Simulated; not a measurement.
`NC[SiH2]P` + `C=[CH][AlH][F]` → `C=C[SiH2]CN` + `[F][AlH][PH2]`  (redistribution)

Computed with an electronic-structure code on PBE0-D4/def2-TZVP structures; ΔE is electronic, products minus reactants. CBS: MP2 limit from def2 TZ/QZ plus the TZ coupled-cluster correction, frozen cores. DFT in def2-TZVPP. B3LYP here is the variant with VWN-RPA as its local correlation; programs differ in this. One conformer a species, not always the lowest.

`NC[SiH2]P`:

Cartesian coordinates in Å:
```
N -0.592 -0.751 1.642
C 0.346 0.253 1.159
Si 0.800 -0.077 -0.640
P -1.112 -0.104 -1.848
H -0.863 -0.572 2.600
H -1.437 -0.762 1.085
H 0.005 1.298 1.256
H 1.275 0.181 1.736
H 1.427 -1.417 -0.785
H 1.755 0.965 -1.109
H -1.153 1.307 -2.010
H -0.450 -0.322 -3.084
```

`C=[CH][AlH][F]`:

Cartesian coordinates in Å:
```
C 1.053 0.590 0.679
C -0.261 0.404 0.526
Al -0.846 -0.754 -0.898
F -2.456 -1.032 -1.142
H 1.781 0.110 0.027
H 1.475 1.226 1.455
H -0.926 0.919 1.217
H 0.180 -1.464 -1.863
```

`C=C[SiH2]CN`:

```xyz
14

C     0.506    2.449    0.419
C     0.029    1.406   -0.257
Si    0.878   -0.250   -0.312
C    -0.215   -1.591    0.454
N    -1.512   -1.776   -0.206
H     1.440    2.390    0.971
H    -0.007    3.406    0.448
H    -0.909    1.542   -0.797
H     1.125   -0.635   -1.733
H     2.186   -0.122    0.394
H     0.319   -2.548    0.449
H    -0.391   -1.365    1.510
H    -2.064   -0.930   -0.149
H    -1.386   -1.977   -1.191
```

`[F][AlH][PH2]`:

Z-matrix (Å, degrees):
```
Al
P 1 2.314
F 1 1.651 2 117.2
H 1 1.578 2 125.5 3 -176.0
H 2 1.422 1 91.6 3 -140.4
H 2 1.421 1 92.0 3 -46.0
```

(1) Is it downhill or uphill in electronic energy at CCSD(T)/CBS, and by how much? (Best estimate.)

(2) What do these levels give: B3LYP-D4, ωB97M-V, SCS-MP2/def2-TZVPP, CCSD/def2-TZVPP, HF/def2-QZVPP, SCS-MP2/def2-QZVPP? (Estimate.)

Largest T1 diagnostic among the species: 0.014.

Results:

(1) The program gave: Downhill: ΔE = -0.13 eV.

(2) The calculation gave: B3LYP-D4 -0.12, ωB97M-V -0.12, SCS-MP2/def2-TZVPP -0.12, CCSD/def2-TZVPP -0.13, HF/def2-QZVPP -0.11, SCS-MP2/def2-QZVPP -0.12 eV.

Wall times of runs on species here (6 to 14 atoms): PBE0-D4/def2-TZVPP single point (4 runs), 1.4 to 5.5 s each; B3LYP-D4/def2-TZVPP single point (4 runs), 1.9 to 8.5 s each; wB97M-V/def2-TZVPP single point (4 runs), 5 to 17 s each; MP2/def2-QZVPP single point (4 runs), 6.5 to 72 s each; CCSD(T)/def2-TZVPP single point (4 runs), 9.5 s to 6.9 min each; PBE0-D4/def2-TZVP vibrational analysis (3 runs), 34 s to 6.5 min each. They ran on 2 to 4 threads of Arm Neoverse V2 or Intel Xeon at 2.6 GHz (where recorded). Some hosts were shared with other jobs. The program was a development build.
